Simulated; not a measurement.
Problem. The mean radii <r> (bohr) of the occupied orbitals of an atom or ion are listed with their occupations. All-electron calculation, Dirac Kohn-Sham, BLYP, spin-unpolarised, spherical densities, finite nucleus; Fermi nuclear charge, rms radius of each element as measured or else 0.836 A^(1/3) + 0.57 fm. Program: a radial shooting solver on a logarithmic mesh with Libxc functionals.

| orbital | occ. | <r> |
|---|---|---|
| 1s1/2 | 2 | 0.009826 |
| 2s1/2 | 2 | 0.04027 |
| 2p1/2 | 2 | 0.03121 |
| 2p3/2 | 4 | 0.04461 |
| 3s1/2 | 2 | 0.1068 |
| 3p1/2 | 2 | 0.09861 |
| 3p3/2 | 4 | 0.1225 |
| 3d3/2 | 4 | 0.1044 |
| 3d5/2 | 6 | 0.1108 |
| 4s1/2 | 2 | 0.2292 |
| 4p1/2 | 2 | 0.2245 |
| 4p3/2 | 4 | 0.2681 |
| 4d3/2 | 4 | 0.2595 |
| 4d5/2 | 6 | 0.2711 |
| 4f5/2 | 6 | 0.2503 |
| 4f7/2 | 8 | 0.2557 |
| 5s1/2 | 2 | 0.4538 |
| 5p1/2 | 2 | 0.4609 |
| 5p3/2 | 4 | 0.5466 |
| 5d3/2 | 4 | 0.5783 |
| 5d5/2 | 6 | 0.6040 |
| 6s1/2 | 2 | 0.9301 |
| 6p1/2 | 2 | 0.9925 |
| 5f5/2 | 6 | 0.7029 |
| 5f7/2 | 8 | 0.7199 |
| 6p3/2 | 4 | 1.227 |
| 6d3/2 | 3.6 | 1.623 |
| 7s1/2 | 2 | 2.381 |
| 6d5/2 | 5.4 | 1.761 |
| 7p1/2 | 0.333333 | 3.080 |
| 7p3/2 | 0.666667 | 4.599 |

Name the element and its charge. Open shells, if any, are shared by 2j + 1.

Solution. Z = 112, copernicium, charge 0: Cn in [Rn] 5f14 6d9 7s2 7p1. The 1s radius gives Z: for a bare nucleus <r> = (2 gamma + 1)/(2Z) with gamma = sqrt(1 - (Z/c)^2), 0.009609 bohr for Z = 112, and screening makes it slightly larger (0.009826 here). The occupations add up to 112, and the charge is Z minus that.

Time and hardware: the calculation behind this needed 0.17 s of wall time on one thread (processor not recorded).
